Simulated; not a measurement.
As2+, configuration [Ar] 3d10 4s2 4p1. Calculated with a radial shooting solver on a logarithmic mesh with Libxc functionals: Dirac Kohn-Sham, BLYP, spin-unpolarised, spherical densities, finite nucleus; open shells fill j = l - 1/2 first; Fermi nuclear charge, rms radius 4.0968 fm.

Normalised radial functions P(r) = r R(r) (large component), r in bohr:

| r | 3s1/2 | 4p1/2 |
|---|---|---|
| 0.005613 | 0.2280 | 0.0045 |
| 0.007486 | 0.2820 | 0.0072 |
| 0.009984 | 0.3403 | 0.0118 |
| 0.01332 | 0.3968 | 0.0191 |
| 0.01776 | 0.4398 | 0.0306 |
| 0.02369 | 0.4511 | 0.0480 |
| 0.0316 | 0.4054 | 0.0733 |
| 0.04214 | 0.2754 | 0.1071 |
| 0.05666 | 0.0361 | 0.1488 |
| 0.07557 | -0.2822 | 0.1876 |
| 0.1008 | -0.6048 | 0.2074 |
| 0.1344 | -0.7800 | 0.1827 |
| 0.1793 | -0.6322 | 0.0901 |
| 0.2391 | -0.0878 | -0.0691 |
| 0.3189 | 0.6870 | -0.2446 |
| 0.4254 | 1.3046 | -0.3405 |
| 0.5719 | 1.4204 | -0.2617 |
| 0.7628 | 1.0515 | -0.0019 |
| 1.017 | 0.5423 | 0.3481 |
| 1.357 | 0.1871 | 0.6437 |
| 1.81 | 0.0396 | 0.7557 |
| 2.414 | 0.0045 | 0.6428 |
| 3.22 | 0.0002 | 0.3952 |
| 4.294 | 0.0000 | 0.1651 |
| 5.773 | 0.0000 | 0.0397 |
| 7.7 | 0.0000 | 0.0052 |
| 10.27 | 0.0000 | 0.0003 |
| 13.7 | 0.0000 | 0.0000 |

3s1/2: eigenvalue -211.15 eV, 2 radial nodes at r = 0.0587, 0.248 bohr, <r> = 0.598 bohr, 90 % of the charge inside 0.894 bohr. 4p1/2: eigenvalue -22.877 eV, 2 radial nodes at r = 0.213, 0.764 bohr, <r> = 2.13 bohr, 90 % of the charge inside 3.20 bohr.

The run behind this took 0.13 s of wall time on one thread (processor not recorded).
